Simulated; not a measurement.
The thorium ion Th2+ inside a hard spherical wall (all orbitals vanish at R), configuration held at [Rn] 5f1 6d1 and not refilled when levels cross. All-electron calculation, scalar-relativistic Kohn-Sham, LDA (Slater exchange, VWN5 correlation), spin-polarised, spherical densities, point nucleus; open shells are filled with parallel spins first (spin-orbit coupling, left out, can overturn this in heavy ions). Program: a radial shooting solver on a logarithmic mesh with Libxc functionals. Eigenvalues in eV for spin up, with the zero of energy where the potential of the charges vanishes at infinity; a dash marks a level that is unbound or too diffuse for the functional's potential to be trusted. A positive occupied level is held by the wall or, in an anion where self-interaction has pushed it up, behind a barrier. The pressure on the wall is -dE/dV.

R (bohr),E (hartree),kinetic (hartree),e(6s),e(6p),"e(7s, empty)",e(6d),e(5f),"e(7p, empty)",pressure (GPa)
free,-26433.6219,30839.800,-56.600,-34.517,-14.844,-14.299,-14.257,-10.078,0
20,-26433.6219,30839.800,-56.600,-34.517,-14.844,-14.299,-14.257,-10.078,< 0.0001
15,-26433.6219,30839.800,-56.600,-34.517,-14.844,-14.299,-14.257,-10.078,< 0.0001
8,-26433.6214,30839.805,-56.573,-34.492,-14.780,-14.268,-14.230,-9.751,0.0280
7,-26433.6196,30839.821,-56.505,-34.431,-14.584,-14.177,-14.161,-9.134,0.165
5,-26433.5743,30840.117,-55.688,-33.689,-11.430,-12.737,-13.262,-2.840,7.10
4,-26433.3586,30841.449,-53.628,-31.595,-2.607,-8.626,-10.809,10.893,70.8
2.5,-26427.8964,30867.462,-31.565,-3.222,87.802,36.586,13.572,123.64,4900
2,-26414.3980,30922.025,8.256,49.143,220.86,108.50,47.410,275.75,29000
1.5,-26355.4893,31129.219,159.69,234.29,608.14,329.37,145.91,699.40,249000

Time and hardware: 10 timed runs behind this needed 0.49 to 0.67 s of wall time each (median 0.56 s), on one thread (processor not recorded).
